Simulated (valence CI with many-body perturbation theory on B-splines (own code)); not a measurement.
# Sensitivity of CI+MBPT for Rn V

Computed by configuration interaction combined with many-body perturbation theory (CI+MBPT): four valence electrons over a frozen Dirac-Fock core [Xe] 4f14 5d10, radial functions for each j: 6 s, 6 p, 5 d, 3 f, 1 g, with the one-electron correlation potential Σ1 (screened to all orders), the two-electron term Σ2, the three-electron term Σ3, Breit, model QED; selected single and double excitations, second order for the rest, scaled by the run's own slope (own B-spline code, finite nucleus).

No measured levels were compared; by estimate levels hold to about 250 cm⁻¹ or 0.2 % of their energy and the worst to 1 %, as in measured heavy ions of charge 2 to 7; those with d or f electrons hold less well.

The reference run has the lowest level (6s^2 6p1/2^2) J=0 and an ionisation energy of 53.3208 eV. Its largest variational space holds 10000 state functions.

Levels are named by their leading jj configuration (3d3/2^4 stands for four electrons in 3d with j = 3/2), which in mixed levels can hold well under half, so a name can repeat and another be missing. Letters in brackets count levels of one name in rising energy.

Changed runs:
A. orbitals per symmetry with explicit Σ2 and valence Breit (the others get mean screening factors) 5 → 4
B. hole-hole ladder in Σ2 on → off; selection threshold (hartree) 2e-08 → 1e-06
C. hole-hole ladder in Σ2 on → off
D. scale of Σ1 1 → 0 (bad on purpose)

Excitation energies of the reference run in cm⁻¹, and shifts in cm⁻¹:

```csv
Level,Reference,A,B,C,D
(6s^2 6p1/2 6p3/2) J=1,34399,-0.6,-28,-27,-2045
(6s^2 6p1/2 6p3/2) J=2,39893,+6.3,-24,-23,-2151
(6s^2 6p3/2^2) J=2,79136,+12,-38,-38,-4275
(6s^2 6p3/2^2) J=0,93351,+26,-18,-18,-4489
(6s 6p1/2^2 6p3/2) J=2,133554,+12,-109,-110,-4845
(6s 6p1/2^2 6p3/2) J=1,150839,+20,-86,-85,-5472
(6s 6p1/2 6p3/2^2) J=2 [a],164499,+18,-108,-109,-6995
(6s^2 6p1/2 6d3/2) J=2,167529,+16,-56,-56,-8160
(6s 6p1/2 6p3/2^2) J=3,172870,+20,-90,-89,-7644
(6s^2 6p1/2 6d3/2) J=1,183031,+13,-57,-54,-7751
(6s^2 6p1/2 6d5/2) J=2,185040,+18,-73,-72,-8084
(6s^2 6p1/2 6d5/2) J=3,185128,+17,-77,-76,-8058
Ionisation energy (eV),53.3208,+0.0043,-0.0079,-0.0082,-1.5144
```

Timing: 5 timed runs behind this took 75 to 79 s of wall time each (median 78 s), on one thread of Arm Neoverse V2. The hosts were shared, so the times are rough.
